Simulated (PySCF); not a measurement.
Cartesian coordinates in Å; atom numbers follow the order of the lines, from 1:
```xyz
29

Ti    0.0216   -0.0420   -1.6809
C    -1.5547   -2.2022    0.4707
C    -0.7026   -0.9863    0.3116
C     0.7220   -0.9556    0.3200
C     1.6018   -2.1608    0.3195
C     1.1412    0.4044    0.2943
C     2.5445    0.9088    0.3586
C    -0.0279    1.2228    0.2617
C    -0.0409    2.7150    0.3076
C    -1.1613    0.3617    0.2646
C    -2.5925    0.7762    0.1859
H    -1.7020   -2.4256    1.5415
H    -1.0958   -3.0845    0.0050
H    -2.5453   -2.0646    0.0175
H     2.6358   -1.9045    0.0554
H     1.2497   -2.9142   -0.4022
H     1.6130   -2.6399    1.3128
H     2.6719    1.8263   -0.2329
H     2.8222    1.1460    1.3998
H     3.2591    0.1684   -0.0239
H     0.7860    3.1466   -0.2731
H     0.0628    3.0688    1.3477
H    -0.9751    3.1239   -0.0985
H    -2.6930    1.8162   -0.1509
H    -3.0828    0.6901    1.1701
H    -3.1549    0.1411   -0.5155
H     1.6494   -0.2790   -2.1690
H    -0.5910    1.4573   -2.2452
H    -0.9806   -1.3565   -2.1218
```

Geometry: PBE0-D3(BJ)/def2-SVP; GIAO absolute shieldings from PySCF, gas phase, non-relativistic, averaged over equivalent atoms.

At PBE0/pcSseg-1 (pcSseg-2 on Ti) (333 basis functions):
```tsv
atoms	σ (ppm)
Ti1	-1441.1
C3/C4/C6/C8/C10	51.9
C2/C5/C7/C9/C11	169.3
H27/H28/H29	25.51
H12/H13/H14/H15/H16/H17/H18/H19/H20/H21/H22/H23/H24/H25/H26	29.13
```

Task: Predict the values at PBE/pcSseg-1 (pcSseg-2 on Ti) on the same geometry.

Result: 
```tsv
atoms	σ at PBE/pcSseg-1 (pcSseg-2 on Ti)	change
Ti1	-1520.4	-79.3
C3/C4/C6/C8/C10	48.5	-3.4
C2/C5/C7/C9/C11	164.2	-5.1
H27/H28/H29	25.28	-0.23
H12/H13/H14/H15/H16/H17/H18/H19/H20/H21/H22/H23/H24/H25/H26	29.07	-0.06
```

The largest change is at Ti1 (Ti bonded to 5 C, 3 H). Cost: 333 basis functions.

Wall times with 29 atoms in the input: PBE/pcSseg-1 Ti:pcSseg-2 NMR shielding, 81 s; PBE0/pcSseg-1 Ti:pcSseg-2 NMR shielding, 94 s. They ran on 2 threads of Intel Xeon Platinum 8488C. This isn't a like-for-like benchmark. The hosts were shared with other jobs, which can slow a run.
